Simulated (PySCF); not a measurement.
Series: para-carborane with X on both carbons. Isolated molecules, 0 K electronic values unless said otherwise. Each species was relaxed from one start; no search for lower structures was made at this level. All members: neutral, multiplicity 1. Level: PBE0-D3(BJ)/def2-SVP (PySCF), beside PBE-D3(BJ)/def2-SVP // PBE0-D3(BJ)/def2-SVP (PySCF) at the same geometries.  Orbital energies are measured against the vacuum level.

| species | HOMO, PBE (eV) | HOMO, PBE0-D3(BJ) (eV) |
|---|---|---|
| 1,12-(CN)2-para-carborane | -8.59 | -9.91 |
| 1,12-H2-para-carborane | -7.85 | -9.15 |
| 1,12-(ethynyl)2-para-carborane | -6.96 | -8.15 |
| 1,12-(SH)2-para-carborane | -6.16 | withheld |
| 1,12-(NH2)2-para-carborane | -6.06 | -7.50 |

Task: Fit y = a + b·x, y being the HOMO at the first level, to the 4 complete rows by least squares, with x = the PBE value in eV. Give a, b and the rms residual, and predict the withheld value.

Result: Means of the 4 rows: x̄ = -7.365, ȳ = -8.6775 eV. Σ(x − x̄)² = 3.6029 and Σ(x − x̄)(y − ȳ) = 3.4893, so b = 0.968 and a = ȳ − b·x̄ = -1.548 eV. The rms residual is 0.084 eV. At x = -6.16 the line gives -7.51 eV. The run for 1,12-(SH)2-para-carborane gave -7.43 eV, so the line is off by 0.08 eV, within twice the rms residual.

Codes: PySCF.
